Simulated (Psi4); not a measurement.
C5H14AlN (SMILES C[CH2][Al]([CH3])[N](C)C), singlet, at a GFN2-xTB geometry (such geometries of metal compounds can be far from the true shape), atoms displaced at random by about 0.03 Å a coordinate; HF/STO-3G, gradient run with Psi4 1.11.

Psi4 was given this input:
```
memory 2 GB

molecule mol {
0 1
  Al   -0.137273   -0.372504    0.055635
  C    -0.901296   -1.729911    1.373284
  H    -0.958388   -2.683875    0.880979
  H    -1.821019   -1.399338    1.751792
  H    -0.207766   -1.824094    2.175408
  C     0.292349   -0.766548   -1.820820
  C    -0.001860   -2.233721   -2.261495
  H     1.316033   -0.588493   -2.066534
  H    -0.285277   -0.065499   -2.497353
  H    -0.979824   -2.479340   -2.070327
  H     0.581066   -2.939657   -1.568095
  H     0.233061   -2.449743   -3.296801
  N     0.179722    1.357748    0.673914
  C    -0.039069    1.735881    1.982872
  C     0.670548    2.363096   -0.201514
  H     0.848972    2.176639    2.497122
  H    -0.810151    2.582048    2.031289
  H    -0.477148    0.936397    2.629284
  H    -0.001446    3.198980   -0.261131
  H     1.573977    2.746908    0.276085
  H     0.848627    2.023773   -1.154559
symmetry c1
no_reorient
no_com
}

set basis sto-3g
set reference rhf

gradient('scf')
print_variables()
```

### Question
Predict the main parts of the log of this Psi4 run.

### Answer

```
gradient() will perform analytic gradient computation.

   => Loading Basis Set <=

    Name: STO-3G
    Role: ORBITAL
    Keyword: BASIS

         ---------------------------------------------------------
                                   SCF
               by Justin Turney, Rob Parrish, Andy Simmonett
                          and Daniel G. A. Smith
                              RHF Reference
         ---------------------------------------------------------

  ==> Geometry <==

    Molecular point group: c1
    Full point group: C1

    Geometry (in Angstrom), charge = 0, multiplicity = 1:

       Center              X                  Y                   Z               Mass
    ------------   -----------------  -----------------  -----------------  -----------------
         AL          -0.137273000000    -0.372504000000     0.055635000000    26.981538530000
         C           -0.901296000000    -1.729911000000     1.373284000000    12.000000000000
         H           -0.958388000000    -2.683875000000     0.880979000000     1.007825032230
         H           -1.821019000000    -1.399338000000     1.751792000000     1.007825032230
         H           -0.207766000000    -1.824094000000     2.175408000000     1.007825032230
         C            0.292349000000    -0.766548000000    -1.820820000000    12.000000000000
         C           -0.001860000000    -2.233721000000    -2.261495000000    12.000000000000
         H            1.316033000000    -0.588493000000    -2.066534000000     1.007825032230
         H           -0.285277000000    -0.065499000000    -2.497353000000     1.007825032230
         H           -0.979824000000    -2.479340000000    -2.070327000000     1.007825032230
         H            0.581066000000    -2.939657000000    -1.568095000000     1.007825032230
         H            0.233061000000    -2.449743000000    -3.296801000000     1.007825032230
         N            0.179722000000     1.357748000000     0.673914000000    14.003074004430
         C           -0.039069000000     1.735881000000     1.982872000000    12.000000000000
         C            0.670548000000     2.363096000000    -0.201514000000    12.000000000000
         H            0.848972000000     2.176639000000     2.497122000000     1.007825032230
         H           -0.810151000000     2.582048000000     2.031289000000     1.007825032230
         H           -0.477148000000     0.936397000000     2.629284000000     1.007825032230
         H           -0.001446000000     3.198980000000    -0.261131000000     1.007825032230
         H            1.573977000000     2.746908000000     0.276085000000     1.007825032230
         H            0.848627000000     2.023773000000    -1.154559000000     1.007825032230

  Running in c1 symmetry.

  Rotational constants: A =      0.09696  B =      0.04205  C =      0.03013 [cm^-1]
  Rotational constants: A =   2906.65387  B =   1260.63314  C =    903.19326 [MHz]
  Nuclear repulsion =  366.215912227582749

  Charge       = 0
  Multiplicity = 1
  Electrons    = 64
  Nalpha       = 32
  Nbeta        = 32

  ==> Algorithm <==

  SCF Algorithm Type is DF.
  DIIS enabled.
  MOM disabled.
  Fractional occupation disabled.
  Guess Type is SAD.
  Energy threshold   = 1.00e-08
  Density threshold  = 1.00e-08
  Integral threshold = 1.00e-12

  ==> Primary Basis <==

  Basis Set: STO-3G
    Blend: STO-3G
    Number of shells: 37
    Number of basis functions: 53
    Number of Cartesian functions: 53
    Spherical Harmonics?: true
    Max angular momentum: 1

   => Loading Basis Set <=

    Name: (STO-3G AUX)
    Role: JKFIT
    Keyword: DF_BASIS_SCF

  ==> Integral Setup <==

  SCF_SUBTYPE=INCORE selected. In-core MEM_DF algorithm will be used.
  Using in-core AOs.

  ==> MemDFJK: Density-Fitted J/K Matrices <==

    J tasked:                   Yes
    K tasked:                   Yes
    wK tasked:                   No
    Algorithm:                 Core
    Schwarz Cutoff:           1E-12
[...]
  @DF-RHF Final Energy:  -487.98114958235038
    Total Energy =                       -487.9811495823503265
[...]
         H            1.316033000000    -0.588493000000    -2.066534000000     1.007825032230
         H           -0.285277000000    -0.065499000000    -2.497353000000     1.007825032230
         H           -0.979824000000    -2.479340000000    -2.070327000000     1.007825032230
         H            0.581066000000    -2.939657000000    -1.568095000000     1.007825032230
         H            0.233061000000    -2.449743000000    -3.296801000000     1.007825032230
         N            0.179722000000     1.357748000000     0.673914000000    14.003074004430
         C           -0.039069000000     1.735881000000     1.982872000000    12.000000000000
         C            0.670548000000     2.363096000000    -0.201514000000    12.000000000000
         H            0.848972000000     2.176639000000     2.497122000000     1.007825032230
         H           -0.810151000000     2.582048000000     2.031289000000     1.007825032230
         H           -0.477148000000     0.936397000000     2.629284000000     1.007825032230
         H           -0.001446000000     3.198980000000    -0.261131000000     1.007825032230
         H            1.573977000000     2.746908000000     0.276085000000     1.007825032230
         H            0.848627000000     2.023773000000    -1.154559000000     1.007825032230

  Nuclear repulsion =  366.215912227582749

  ==> Basis Set <==

  Basis Set: STO-3G
    Blend: STO-3G
    Number of shells: 37
    Number of basis functions: 53
    Number of Cartesian functions: 53
    Spherical Harmonics?: true
    Max angular momentum: 1

  ==> DFJKGrad: Density-Fitted SCF Gradients <==

    Gradient:                    1
    J tasked:                  Yes
    K tasked:                  Yes
    wK tasked:                  No
    Integrals threads:           1
    Schwarz Cutoff:          1E-12
    Fitting Condition:       1E-10

   => Auxiliary Basis Set <=

  Basis Set: (STO-3G AUX)
    Blend: DEF2-UNIVERSAL-JKFIT
    Number of shells: 272
    Number of basis functions: 832
    Number of Cartesian functions: 973
    Spherical Harmonics?: true
    Max angular momentum: 4

  -Total Gradient:
     Atom            X                  Y                   Z
    ------   -----------------  -----------------  -----------------
       1        0.004197048660    -0.017558122704    -0.032708432307
       2       -0.057110102299    -0.044148968664     0.065572495176
       3        0.010737790581     0.005881603945    -0.002129875997
       4        0.030987842729    -0.001510134286    -0.010845109867
       5       -0.007240401389     0.002959841655    -0.015871159426
       6        0.038379590259    -0.013257848649     0.008905883919
       7       -0.074281544029     0.007019792717    -0.046918899894
       8       -0.018170887290    -0.007741670487    -0.002701087533
       9       -0.015764714007     0.022618188025    -0.021892596416
      10        0.064300621890     0.012866498932    -0.002482212376
      11        0.016370627024    -0.026148063298     0.037279005168
      12       -0.002976329544    -0.000870833756     0.001106186608
      13        0.020706392568     0.148378135243     0.081857523444
      14        0.045363378625    -0.067721083671    -0.089779094358
      15       -0.012304749589    -0.046644520586    -0.067907091394
      16        0.008316108390     0.014038024006     0.005526344575
      17       -0.021867242316     0.024223540172    -0.002487338672
      18       -0.016531999206    -0.010754385980     0.016122257999
      19        0.012596525667    -0.015748700860     0.005506700616
      20       -0.009976853625    -0.008827741198     0.017447984182
      21       -0.015731103097     0.022946449444     0.056398516555

  Variable Map:
  ----------------------------------------------------------------------------
[...]
  Array Variable Map:
  ----------------------------------------------------------------------------
[...]
[...]
```
